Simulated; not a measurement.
Reaction (substitution at a C–C bond): `C[CH](C)[GeH]` + `C=C1C=C1O` → `C=C1C=C1OC` + `C[CH2][GeH]`

Computed with an electronic-structure code on PBE0-D4/def2-TZVP structures; ΔE is electronic, products minus reactants. CCSD(T)/CBS adds triple-zeta CCSD(T) − MP2 to the extrapolated MP2 energy (def2 sets, frozen cores). Functionals use def2-TZVPP. B3LYP here is the variant with VWN-RPA as its local correlation; programs differ in this. For Ge outer-core shells are correlated without core-valence functions, which leaves a few kJ/mol of doubt a bond. Scalar relativity is left out up to krypton. One conformer a species, not always the lowest.

CCSD(T)/CBS gives +43.6 kJ/mol.

(1) Another level gave +40.7 kJ/mol. Which?
A. B3LYP-D4/def2-TZVPP
B. HF/def2-TZVPP
C. MP2/def2-TZVPP
D. CCSD(T)/def2-TZVPP

Largest T1 diagnostic among the species: 0.013.

Answers

(1) D. CCSD(T)/def2-TZVPP 40.7, B3LYP-D4 34.4, HF/def2-TZVPP 24.6, MP2/def2-TZVPP 46.7 kJ/mol.

In def2-TZVPP, CCSD(T) changes the Hartree–Fock value by +16.1 kJ/mol (the triples alone add +1.0 kJ/mol) and MP2 changes it by +22.1 kJ/mol. The D4 term adds +3.8 kJ/mol with B3LYP and +1.7 kJ/mol with PBE0; it sums over pairs of atoms, weighted by their polarisabilities, and B3LYP, whose exchange is more repulsive, gets the larger term.

CCSD(T)/CBS has its own doubt, a few kJ/mol and more with outer-core shells, so smaller differences from it don't rank the levels.

Wall-clock times of runs on species here (9 to 12 atoms): PBE0-D4/def2-TZVPP single point (4 runs), 0.75 to 3 s each; B3LYP-D4/def2-TZVPP single point (4 runs), 1.1 to 4.6 s each; PBE0-D4/def2-TZVP vibrational analysis (3 runs), 28 s to 2.4 min each; CCSD(T)/def2-TZVPP single point (4 runs), 14 s to 3.8 min each. They ran on 2 to 4 threads of various AMD EPYC and Arm Neoverse processors. The hosts were shared, and the program was a development build.
